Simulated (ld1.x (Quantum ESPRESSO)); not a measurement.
**PBE PAW dataset for Pu, fully relativistic all-electron reference.**

ld1.x (Quantum ESPRESSO) 7.5 input, shortened:

```
&input
   title='Pu', zed=94., rel=2, dft='PBE', iswitch=3,
   config='[Rn] 5f6 6d0 7s2 7p0', rel_dist='average'
 /
 &inputp
   pseudotype=3, lpaw=.true., tm=.true., lloc=-2, rcloc=0.98,
   nlcc=.true., new_core_ps=.true., rcore=0.70,
   which_augfun='BESSEL', rmatch_augfun=0.98
 /
8
6S  1  0   2.00   0.00  1.72  2.32  0.0
7S  2  0   2.00   0.00  1.72  2.32  0.0
6P  2  1   6.00   0.00  2.32  2.92  0.0
7P  3  1   0.00   0.00  2.32  2.92  0.0
5D  3  2  10.00   0.00  1.20  1.58  0.0
6D  4  2   0.00   0.00  1.20  1.58  0.0
5F  4  3   6.00   0.00  0.84  1.12  0.0
5F  4  3   0.00   2.50  0.84  1.12  0.0
 &test
   configts(1)='5d10 5f6 6s2 6p6 6d0 7s2 7p0'
 /
```

Open shells are filled in proportion to 2j + 1 (rel_dist='average').

Poles of the logarithmic derivatives, all-electron (AE) and pseudo (PS). s: poles at -3.6, 2.0 (AE) and -3.6, 2.0 (PS) Ry. p1/2: poles at -2.1, 3.0 (AE) and -2.1 (PS) Ry. p3/2: poles at -1.3, 3.9 (AE) and -1.3 (PS) Ry. d3/2: poles at 0.7 (AE) and 0.7 (PS) Ry. d5/2: poles at 0.9 (AE) and 0.9 (PS) Ry. f5/2: poles at -0.1, 3.6 (AE) and -0.1, 3.6 (PS) Ry. f7/2: poles at -0.0, 3.6 (AE) and -0.0, 3.6 (PS) Ry. Test radius 3.16 bohr.

* Configuration tests: 4 of 7 tests not solved or not reliable; not counted: 5d10 5f6 6s2 6p6 6d1 7s0 7p0 (pseudo-atom not self-consistent, printed error +16.0 eV); 5d10 5f6 6s2 6p6 6d0 7s0 7p2 (pseudo-atom not self-consistent, printed error -2.5 eV)

The ghost test of this file was not conclusive.

The calculation behind this needed 13 s on one thread (processor not recorded).
